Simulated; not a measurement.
Strength of the Si–Si bond: Si(CH3)(SiH3)Cl2 → Si(CH3)Cl2 + SiH3

Gas-phase species: Si(CH3)(SiH3)Cl2, singlet; Si(CH3)Cl2, doublet; SiH3 (silyl radical) `[SiH3]`, doublet. 

Shapes, held fixed at every level: PBE0-D4/def2-TZVP. Programs: an electronic-structure code. The zero-point and thermal change to 298 K, harmonic and unscaled (PBE0-D4/def2-TZVP), is -9.3 kJ/mol.

| level | kind | ΔH(298 K) (kJ/mol) | less CCSD(T)/CBS estimate |
| --- | --- | --- | --- |
| MP2/def2-TZVPP | perturbation theory | +318.3 | -9.1 |
| HF/def2-SVP | Hartree–Fock | +231.7 | -95.7 |
| HF/def2-TZVPP | Hartree–Fock | +228.7 | -98.7 |
| PBE-D4/def2-TZVPP | GGA | +305.5 | -21.9 |
| BHLYP-D4/def2-TZVPP | global hybrid | +311.9 | -15.5 |
| wB97X-V/def2-TZVPP | range-separated hybrid | +330.1 | +2.7 |
| CCSD(T)/CBS estimate | coupled cluster or CI | +327.4 | 0.0 |

The highest level, CCSD(T)/CBS estimate, gives ΔH(298 K) = +327.4 kJ/mol; the levels span +228.7 to +330.1. The column of differences is taken from that level and isn't an error. Hartree–Fock misses the correlation of the pair that is broken and comes out low. No measured value is set beside it here. Open shells run unrestricted. The CBS estimate extrapolates MP2 from def2-TZVPP and def2-QZVPP and adds CCSD(T) − MP2 in the triple-zeta set, cores frozen.

Time and hardware: 21 timed runs behind this (inputs of 4 to 11 atoms) took 0.41 s to 3.5 min of wall time each (median 4.8 s), on 2 to 4 threads of AMD EPYC 7R13 or Intel Xeon 6975P-C (where recorded). Some hosts were shared, and the program was a development build.
